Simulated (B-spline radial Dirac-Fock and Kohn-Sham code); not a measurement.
How the binding energies of Am³⁸⁺ add up

System: americium as Am³⁸⁺ in the configuration 1s2 2s2 2p6 3s2 3p6 3d10 4s2 4p6 4d10 4f11; nuclear rms radius 5.9048 fm (A = 243).

Input file task.json (cfg lists n, l and occupation; rrms is the nuclear radius in fm):

```json
{"items": [{
  "Z": 95,
  "q": 38,
  "cfg": [[1, 0, 2], [2, 0, 2], [2, 1, 6], [3, 0, 2], [3, 1, 6], [3, 2, 10], [4, 0, 2], [4, 1, 6], [4, 2, 10], [4, 3, 11]],
  "A": 243,
  "rrms": 5.9048,
  "do": ["binding"]
}]}
```

Command: `python xray_run.py task.json out`

The computed values come from an atomic code on a B-spline grid: multi-electron Dirac-Fock with separately optimised hole states, Breit and Lamb-shift corrections added in first order. Correlation and solid-state effects are left out. Energies are counted from the vacuum level.

All terms are in eV, carry their sign (relaxation lowers the binding energy) and add up to the binding energy; ⟨r⟩ is the mean radius of the orbital in the initial state.

```
subshell  −ε (Koopmans)  relaxation    Breit  self-energy  vacuum polarisation  binding energy  ⟨r⟩ (bohr)
       K       127288.7      -85.84  -536.46      -389.54               101.94        126378.8       0.013
      L1        25361.6      -43.77   -68.29       -65.23                16.54         25200.8       0.054
      L2        24509.4      -49.61  -112.83        -6.86                 2.20         24342.3       0.043
      L3        20006.2      -43.12   -58.99        -6.15                -0.46         19897.5       0.054
      M1         7537.3      -18.28   -14.34       -15.48                 3.92          7493.2       0.140
      M2         7150.7      -19.78   -23.71        -2.10                 0.59          7105.7       0.131
      M3         6088.0      -16.65   -11.84        -1.73                -0.13          6057.6       0.150
      M4         5486.2      -19.95   -10.71         0.85                -0.15          5456.2       0.129
      M5         5275.7      -18.91    -7.31         0.32                -0.14          5249.6       0.135
      N1         2909.5       -3.83    -4.00        -4.41                 1.12          2898.4       0.298
      N2         2731.9       -4.04    -6.43        -0.58                 0.17          2721.1       0.295
      N3         2431.9       -3.03    -3.04        -0.49                -0.04          2425.3       0.327
      N4         2149.8       -3.38    -2.50         0.21                -0.04          2144.1       0.320
      N5         2093.3       -3.07    -1.61         0.07                -0.04          2088.6       0.329
    N6,7         1726.8       -3.75    -0.51         0.16                -0.03          1722.7       0.311
```

For the deepest level, K (1s), the Breit terms make up -0.424 % of the binding energy, QED -0.228 % and orbital relaxation -0.068 %.

Spin-orbit splittings: 2p 4444.8 eV, 3p 1048.1 eV, 3d 206.6 eV, 4p 295.8 eV, 4d 55.49 eV.

Going to the tabulated ground configuration of the next ion removes an electron from N6,7 (4f), computed at 1722.7 eV. NIST lists 1650 ± 90 eV as the ionisation energy of this species (theoretical), -72.66 eV from the computed value, within the stated uncertainty.
